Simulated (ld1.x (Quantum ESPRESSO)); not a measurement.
Building the PAW potential for Fe (PBE, scalar-relativistic).

The input file (ld1.x (Quantum ESPRESSO) 7.5):

```
&input
   title='Fe', zed=26., rel=1, dft='PBE', iswitch=3,
   config='[Ar] 3d6 4s2 4p0',
   nld=3, rlderiv=1.85, eminld=-9.0, emaxld=5.0, deld=0.04
 /
 &inputp
   pseudotype=3, lpaw=.true., tm=.true., lloc=-1, rcloc=1.50,
   nlcc=.true., new_core_ps=.true.,
   which_augfun='BESSEL', rmatch_augfun=1.15,
   file_pseudopw='Fe.UPF', file_wfcaegen='ae.wfc', file_wfcncgen='nc.wfc', file_beta='beta', file_chi='chi', file_wfcusgen='us.wfc'
 /
6
3S  1  0   2.00   0.00  1.10  1.20  0.0
4S  2  0   2.00   0.00  1.10  1.20  0.0
3P  2  1   6.00   0.00  1.20  1.40  0.0
4P  3  1   0.00   0.00  1.20  1.40  0.0
3D  3  2   6.00   0.00  1.60  1.70  0.0
3D  3  2   0.00  -0.25  1.60  1.70  0.0
 &test
   configts(1)='3s2 3p6 3d6 4s2 4p0'
 /
```

Command:

```bash
ld1.x < Fe.in > Fe.out
```

Resulting log (shortened: banner, matrices, multipoles, cross overlaps and the repeated all-electron block are left out):

```
Program LD1 v.7.5
     --------------------------- All-electron run ----------------------------

     Fe
     scalar relativistic calculation

     atomic number is 26.00
     dft =PBE   lsd =0 sic =0 latt =0  beta=0.20 tr2=1.0E-14
     Exchange-correlation= PBE
                           (   1   4   3   4   0   0   0)
     mesh =1191 r(mesh) = 101.18024 a.u. xmin = -7.00 dx = 0.01250
     1 Ry =  13.60569312 eV, c = 137.03599908

     n l     nl                  e(Ry)          e(Ha)          e(eV)
     1 0     1S 1( 2.00)      -514.4115      -257.2057     -6998.9247
     2 0     2S 1( 2.00)       -60.2488       -30.1244      -819.7264
     2 1     2P 1( 6.00)       -51.3354       -25.6677      -698.4539
     3 0     3S 1( 2.00)        -6.9102        -3.4551       -94.0175
     3 1     3P 1( 6.00)        -4.4131        -2.2065       -60.0427
     3 2     3D 1( 6.00)        -0.5516        -0.2758        -7.5048
     4 0     4S 1( 2.00)        -0.3889        -0.1945        -5.2918
     4 1     4P 1( 0.00)        -0.0974        -0.0487        -1.3253

     final scf error:  5.6E-15 reached in  30 iterations

     Etot =   -2544.902313 Ry,   -1272.451157 Ha,  -34625.159902 eV

     Ekin =    2575.339029 Ry,    1287.669514 Ha,   35039.272513 eV
     Encl =   -6085.383349 Ry,   -3042.691675 Ha,  -82795.858387 eV
     Eh   =    1076.231767 Ry,     538.115884 Ha,   14642.879154 eV
     Exc  =    -111.089760 Ry,     -55.544880 Ha,   -1511.453182 eV

     normalization and overlap integrals

     s(1S/1S) =  1.000000  <r> =   0.0585  <r2> =    0.0046  r(max) =   0.0385
     s(2S/2S) =  1.000000  <r> =   0.2669  <r2> =    0.0841  r(max) =   0.2213
     s(2P/2P) =  1.000000  <r> =   0.2355  <r2> =    0.0682  r(max) =   0.1790
     s(3S/3S) =  1.000000  <r> =   0.8106  <r2> =    0.7587  r(max) =   0.6990
     s(3P/3P) =  1.000000  <r> =   0.8577  <r2> =    0.8683  r(max) =   0.7167
     s(3D/3D) =  1.000000  <r> =   1.1409  <r2> =    1.7649  r(max) =   0.7078
     s(4S/4S) =  1.000000  <r> =   2.9886  <r2> =   10.4166  r(max) =   2.4095
     s(4P/4P) =  1.000000  <r> =   4.4716  <r2> =   24.1571  r(max) =   3.3348

     ------------------------ End of All-electron run ------------------------

     --------------------- Generating PAW atomic setup --------------------

      Generating local potential from pseudized AE potential:
      Matching radius rcloc =   1.5000

      Local pseudo, rcloc= 1.517 Estimated cut-off energy=    10.79 Ry

      Computing core charge for nlcc:

       r > 0.39 : true rho core
      Core charge pseudized with two Bessel functions
      Integrated core pseudo-charge :   7.05
      Wfc-us  3S rcutus= 1.212  Estimated cut-off energy=    35.96 Ry
      Wfc-us  4S rcutus= 1.212  Estimated cut-off energy=    70.81 Ry
      Wfc-us  3P rcutus= 1.408  Estimated cut-off energy=    42.49 Ry
      Wfc-us  4P rcutus= 1.408  Estimated cut-off energy=    79.24 Ry
      Wfc-us  3D rcutus= 1.719  Estimated cut-off energy=    39.48 Ry
      Wfc-us  3D rcutus= 1.719  Estimated cut-off energy=    43.03 Ry

     Required augmentation: BESSEL   radius:    1.150000
     Suggested rho cutoff for augmentation:  74.75 Ry

     Estimated PAW energy = -328.605868 Ryd

     ------------------- End of pseudopotential generation -------------------

     Computing logarithmic derivative in   1.84167
     Computing logarithmic derivative in   1.84167
     Computing the partial wave expansion
     R is outside the sphere for l=    0 j= 0.00
     R is outside the sphere for l=    0 j= 0.00
     R is outside the sphere for l=    1 j= 0.00
     R is outside the sphere for l=    1 j= 0.00
     R is outside the sphere for l=    2 j= 0.00
     R is outside the sphere for l=    2 j= 0.00

     ---------------------- Testing the pseudopotential ----------------------

     Fe
     scalar relativistic calculation

     atomic number is 26.00   valence charge is 16.00
     dft = SLA  PW   PBX  PBC   lsd =0 sic =0 latt =0  beta=0.20 tr2=1.0E-14
     mesh =1191 r(mesh) = 101.18024 xmin = -7.00 dx = 0.01250

     n l     nl             e AE (Ry)        e PS (Ry)    De AE-PS (Ry)
     1 0     3S   1( 2.00)       -6.91016       -6.91013       -0.00003
     2 1     3P   1( 6.00)       -4.41305       -4.41301       -0.00004
     3 2     3D   1( 6.00)       -0.55159       -0.55155       -0.00004
     2 0     4S   1( 2.00)       -0.38894       -0.38893       -0.00001
     3 1     4P   1( 0.00)       -0.09741       -0.09741       -0.00000

     eps = 2.1E-15  iter =  6

     Etot =   -2544.902313 Ry,   -1272.451157 Ha,  -34625.159902 eV
     Etotps =  -328.605771 Ry,    -164.302886 Ha,   -4470.909282 eV

     Ekin =     280.100083 Ry,     140.050042 Ha,    3810.955775 eV
     Encl =    -708.447133 Ry,    -354.223567 Ha,   -9638.914289 eV
     Ehrt =     210.831169 Ry,     105.415585 Ha,    2868.504187 eV
     Ecxc =    -111.089890 Ry,     -55.544945 Ha,   -1511.454955 eV
     (Ecc =     -35.670742 Ry,     -17.835371 Ha,    -485.325165 eV)

     ---------------------- End of pseudopotential test ----------------------
```

Generation and configuration tests took about 1.5 s on one core of a shared server CPU.

Transferability test of the new file with ld1.x, input:

```
&input
   title='Fe', zed=26., rel=1, dft='PBE', iswitch=2,
   config='[Ar] 3d6 4s2 4p0'
 /
 &test
   file_pseudo='Fe.UPF', nconf=8,
   configts(1)='3s2 3p6 3d6 4s2 4p0',
   configts(2)='3s2 3p6 3d6 4s1 4p0',
   configts(3)='3s2 3p6 3d6 4s0 4p0',
   configts(4)='3s2 3p6 3d5 4s0 4p0',
   configts(5)='3s2 3p6 3d6 4s1.5 4p0',
   configts(6)='3s2 3p6 3d4 4s0 4p0',
   configts(7)='3s2 3p6 3d5 4s2 4p1',
   configts(8)='3s2 3p6 3d6 4s0 4p2'
 /
```

```bash
ld1.x < Fe.test.in > Fe.test.out
```

Pseudopotential blocks of its output, shortened (energy terms left out; the distinct warnings before each block abridged to one line each):

```
     ---------------------- Testing the pseudopotential ----------------------

     n l     nl             e AE (Ry)        e PS (Ry)    De AE-PS (Ry)
     1 0     3S   1( 2.00)       -6.91016       -6.91013       -0.00003
     2 1     3P   1( 6.00)       -4.41305       -4.41301       -0.00004
     3 2     3D   1( 6.00)       -0.55159       -0.55155       -0.00004
     2 0     4S   1( 2.00)       -0.38894       -0.38893       -0.00001
     3 1     4P   1( 0.00)       -0.09741       -0.09741       -0.00000

     eps = 2.1E-15  iter =  6

     Etot =   -2544.902313 Ry,   -1272.451157 Ha,  -34625.159902 eV
     Etotps =  -328.605771 Ry,    -164.302886 Ha,   -4470.909282 eV

     ---------------------- End of pseudopotential test ----------------------

          ---------------------- Testing the pseudopotential ----------------------

     n l     nl             e AE (Ry)        e PS (Ry)    De AE-PS (Ry)
     1 0     3S   1( 2.00)       -7.53679       -7.53649       -0.00030
     2 1     3P   1( 6.00)       -5.04068       -5.04056       -0.00012
     3 2     3D   1( 6.00)       -1.17273       -1.17251       -0.00022
     2 0     4S   1( 1.00)       -0.90612       -0.90612       -0.00000
     3 1     4P   1( 0.00)       -0.53939       -0.53941        0.00002

     eps = 6.8E-15  iter = 11

     Etot =   -2544.260749 Ry,   -1272.130374 Ha,  -34616.430970 eV
     Etotps =  -327.964149 Ry,    -163.982075 Ha,   -4462.179572 eV
     dEtot_ae =       0.641565 Ry
     dEtot_ps =       0.641622 Ry,   Delta E=      -0.000057 Ry

     ---------------------- End of pseudopotential test ----------------------

          ---------------------- Testing the pseudopotential ----------------------

     n l     nl             e AE (Ry)        e PS (Ry)    De AE-PS (Ry)
     1 0     3S   1( 2.00)       -8.26651       -8.26592       -0.00060
     2 1     3P   1( 6.00)       -5.77068       -5.77050       -0.00018
     3 2     3D   1( 6.00)       -1.89018       -1.88974       -0.00045
     2 0     4S   1( 0.00)       -1.48462       -1.48466        0.00004
     3 1     4P   1( 0.00)       -1.05088       -1.05099        0.00011

     eps = 7.4E-17  iter =  9

     Etot =   -2543.069838 Ry,   -1271.534919 Ha,  -34600.227810 eV
     Etotps =  -326.773124 Ry,    -163.386562 Ha,   -4445.974851 eV
     dEtot_ae =       1.832475 Ry
     dEtot_ps =       1.832647 Ry,   Delta E=      -0.000172 Ry

     ---------------------- End of pseudopotential test ----------------------

          ---------------------- Testing the pseudopotential ----------------------

     n l     nl             e AE (Ry)        e PS (Ry)    De AE-PS (Ry)
     1 0     3S   1( 2.00)       -9.64074       -9.64043       -0.00031
     2 1     3P   1( 6.00)       -7.12652       -7.12766        0.00114
     3 2     3D   1( 5.00)       -3.17627       -3.17620       -0.00008
     2 0     4S   1( 0.00)       -2.30054       -2.30107        0.00054
     3 1     4P   1( 0.00)       -1.77381       -1.77460        0.00079

     eps = 5.5E-15  iter = 11

     Etot =   -2540.554477 Ry,   -1270.277238 Ha,  -34566.004573 eV
     Etotps =  -324.258028 Ry,    -162.129014 Ha,   -4411.755225 eV
     dEtot_ae =       4.347837 Ry
     dEtot_ps =       4.347743 Ry,   Delta E=       0.000094 Ry

     ---------------------- End of pseudopotential test ----------------------

          ---------------------- Testing the pseudopotential ----------------------

     n l     nl             e AE (Ry)        e PS (Ry)    De AE-PS (Ry)
     1 0     3S   1( 2.00)       -7.20920       -7.20905       -0.00015
     2 1     3P   1( 6.00)       -4.71262       -4.71254       -0.00008
     3 2     3D   1( 6.00)       -0.84863       -0.84851       -0.00012
     2 0     4S   1( 1.50)       -0.63870       -0.63869       -0.00000
     3 1     4P   1( 0.00)       -0.30701       -0.30702        0.00000

     eps = 8.9E-15  iter = 10

     Etot =   -2544.646255 Ry,   -1272.323128 Ha,  -34621.676053 eV
     Etotps =  -328.349690 Ry,    -164.174845 Ha,   -4467.425119 eV
     dEtot_ae =       0.256058 Ry
     dEtot_ps =       0.256081 Ry,   Delta E=      -0.000023 Ry

     ---------------------- End of pseudopotential test ----------------------

          Warning: n=3, l=2 expected 0 nodes, found 1
     ---------------------- Testing the pseudopotential ----------------------

     n l     nl             e AE (Ry)        e PS (Ry)    De AE-PS (Ry)
     1 0     3S   1( 2.00)      -11.20521      -11.20658        0.00137
     2 1     3P   1( 6.00)       -8.66848       -8.67298        0.00450
     3 2     3D   1( 4.00)       -4.65799       -4.65891        0.00092
     2 0     4S   1( 0.00)       -3.21819       -3.22276        0.00457
     3 1     4P   1( 0.00)       -2.60769       -2.61206        0.00437

     eps = 9.5E-15  iter = 12

     Etot =   -2536.652480 Ry,   -1268.326240 Ha,  -34512.915196 eV
     Etotps =  -320.355401 Ry,    -160.177700 Ha,   -4358.657273 eV
     dEtot_ae =       8.249834 Ry
     dEtot_ps =       8.250370 Ry,   Delta E=      -0.000537 Ry

     ---------------------- End of pseudopotential test ----------------------

          ---------------------- Testing the pseudopotential ----------------------

     n l     nl             e AE (Ry)        e PS (Ry)    De AE-PS (Ry)
     1 0     3S   1( 2.00)       -7.47000       -7.46891       -0.00109
     2 1     3P   1( 6.00)       -4.95814       -4.95847        0.00033
     3 2     3D   1( 5.00)       -1.03667       -1.03613       -0.00053
     2 0     4S   1( 2.00)       -0.55032       -0.55003       -0.00029
     3 1     4P   1( 1.00)       -0.19301       -0.19307        0.00005

     eps = 2.7E-15  iter = 14

     Etot =   -2544.259401 Ry,   -1272.129701 Ha,  -34616.412636 eV
     Etotps =  -327.963096 Ry,    -163.981548 Ha,   -4462.165244 eV
     dEtot_ae =       0.642912 Ry
     dEtot_ps =       0.642675 Ry,   Delta E=       0.000237 Ry

     ---------------------- End of pseudopotential test ----------------------

          ---------------------- Testing the pseudopotential ----------------------

     n l     nl             e AE (Ry)        e PS (Ry)    De AE-PS (Ry)
     1 0     3S   1( 2.00)       -7.14954       -7.14874       -0.00080
     2 1     3P   1( 6.00)       -4.65294       -4.65279       -0.00015
     3 2     3D   1( 6.00)       -0.78198       -0.78147       -0.00051
     2 0     4S   1( 0.00)       -0.53031       -0.53023       -0.00009
     3 1     4P   1( 2.00)       -0.20297       -0.20298        0.00001

     eps = 9.4E-15  iter = 15

     Etot =   -2544.280874 Ry,   -1272.140437 Ha,  -34616.704793 eV
     Etotps =  -327.984370 Ry,    -163.992185 Ha,   -4462.454690 eV
     dEtot_ae =       0.621439 Ry
     dEtot_ps =       0.621401 Ry,   Delta E=       0.000038 Ry

     ---------------------- End of pseudopotential test ----------------------
```
